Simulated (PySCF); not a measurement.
# Telling isomers of C6H9NO apart by NMR

Fast rotation and ring inversion assumed for equivalent nuclei, isolated molecule, single conformer, non-relativistic Hamiltonian. GFN2-xTB geometry; shielding tensors at PBE0/pcSseg-1 (GIAO); PySCF.

Shifts are taken against calculated references (same method and geometry level): 1H (31.72 ppm) and 13C (186.93 ppm) vs TMS. Where no couplings were computed, multiplicities follow the n + 1 count of equivalent neighbours, and m marks all less simple cases (inequivalent or close neighbours, rings, F or P nearby). Acid and N–H amide carbonyl carbons lie up to 10 ppm further downfield in solution (hydrogen bonding). Shifts are as computed. Against solution values, carbons near 30 ppm lie about +3 ppm off and those near 130 ppm about +5 ppm. Of 1211 compounds with measured shifts, 218 miss one by over three times the rms of a fit or turn the order of signals round; such compounds aren't used in these exercises. OH and NH positions are gas-phase values without hydrogen bonding to other molecules.

(1) Tabulate the signals of `C=C/C=C/NC(C)=O`, `CNc1ccoc1C`, `C=CC(C=C)NC=O`, `C[C@]1(NC=O)[C@@H]2C[C@@H]21` and their relative energies.

(2) What is the quickest way to tell C=C/C=C/NC(C)=O from C=CC(C=C)NC=O?

(3) What is the quickest way to tell C=C/C=C/NC(C)=O from C[C@]1(NC=O)[C@@H]2C[C@@H]21?

(4) What is the quickest way to tell CNc1ccoc1C from C=CC(C=C)NC=O?

Results:

(1) 
```json
{"SMILES": "C=C/C=C/NC(C)=O", "carbon types": "1×C 3×CH 1×CH2 1×CH3", "δC": "166.8, 143.0, 133.9, 119.2, 116.5, 24.5", "δH": "7.31 (m, 1H), 6.55 (m, 1H), 6.12 (br, 1H), 5.65 (m, 1H), 5.30 (m, 1H), 5.20 (m, 1H), 1.96 (s, 3H)", "E rel. (kcal/mol)": "0.0"}
{"SMILES": "CNc1ccoc1C", "carbon types": "2×C 2×CH 2×CH3", "δC": "143.2, 140.0, 134.9, 107.2, 35.2, 12.9", "δH": "7.19 (m, 1H), 6.30 (m, 1H), 2.96 (s, 3H), 2.33 (s, 3H), 1.93 (br s, 1H)", "E rel. (kcal/mol)": "9.6"}
{"SMILES": "C=CC(C=C)NC=O", "carbon types": "4×CH 2×CH2", "δC": "158.6, 146.2, 123.5, 57.9", "δH": "8.18 (d, 1H), 5.85 (m, 2H), 5.63 (m, 2H), 5.40 (m, 2H), 5.39 (m, 1H), 4.48 (br, 1H)", "E rel. (kcal/mol)": "19.9"}
{"SMILES": "C[C@]1(NC=O)[C@@H]2C[C@@H]21", "carbon types": "1×C 3×CH 1×CH2 1×CH3", "δC": "160.9, 61.1, 23.8, 13.7, 9.9", "δH": "8.14 (d, 1H), 4.27 (br, 1H), 2.39 (m, 2H), 1.48 (m, 1H), 0.96 (s, 3H), 0.69 (m, 1H)", "E rel. (kcal/mol)": "33.2"}
```

Energies are electronic energies at PBE0/pcSseg-1 on these geometries, without zero-point or thermal terms, each for the one conformer computed, which needn't be the lowest.

(2) Count the carbon signals: 6 against 4. The first has an amide carbonyl carbon (C) at 166.8 ppm, the second an allylic sp3 CH bonded to N at 57.9 ppm. Their most deshielded carbons lie at 166.8 and 158.6 ppm. In the proton spectra the most deshielded non-exchanging signals are 7.31 (m, 1H) and 8.18 (d, 1H).

(3) Count the carbon signals: 6 against 5. The first has an amide carbonyl carbon (C) at 166.8 ppm, the second a three-membered-ring carbon (C) at 61.1 ppm. Their most deshielded carbons lie at 166.8 and 160.9 ppm. In the proton spectra the most deshielded non-exchanging signals are 7.31 (m, 1H) and 8.14 (d, 1H).

(4) Count the carbon signals: 6 against 4. The first has an aromatic carbon bearing nitrogen (C) at 140.0 ppm, the second a terminal =CH2 carbon at 123.5 ppm. Their most deshielded carbons lie at 143.2 and 158.6 ppm. In the proton spectra the most deshielded non-exchanging signals are 7.19 (m, 1H) and 8.18 (d, 1H).

Cost: 4 timed runs behind this (PBE0/pcSseg-1 NMR shielding; inputs of 17 atoms) took 22 to 52 s of wall time each, on one thread of Arm Neoverse N1 or Arm Neoverse V2 (where recorded). Some hosts were shared with other jobs.
